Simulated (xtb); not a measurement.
BiCl₃, charge +2, triplet, at a GFN2-xTB geometry of the parent state (a distorted shape, with one Bi–Cl distance much longer than the other two and two Cl atoms close together, unlike the real molecule, a symmetric pyramid) (a state made from the parent by changing its charge; the spin is typed, not shown lowest).

The xtb input:
```
$ xtb mol.xyz --gfn 1 --chrg 2 --uhf 2 --json

# file mol.xyz
4

Bi    -0.26923183     0.28442521     0.37204581
Cl    -0.37420502    -2.63028886     0.22308225
Cl     0.69551260     2.34349544    -0.66197437
Cl     0.99317725    -1.10187085    -1.37756686
```

Task: Predict the total energy from GFN1-xTB (xtb 6.7.1).

Result: -13.772989 Ha

Task: What partial charges in atom order does GFN1-xTB give?

Result: Bi1 1.08, Cl2 0.36, Cl3 0.29, Cl4 0.27
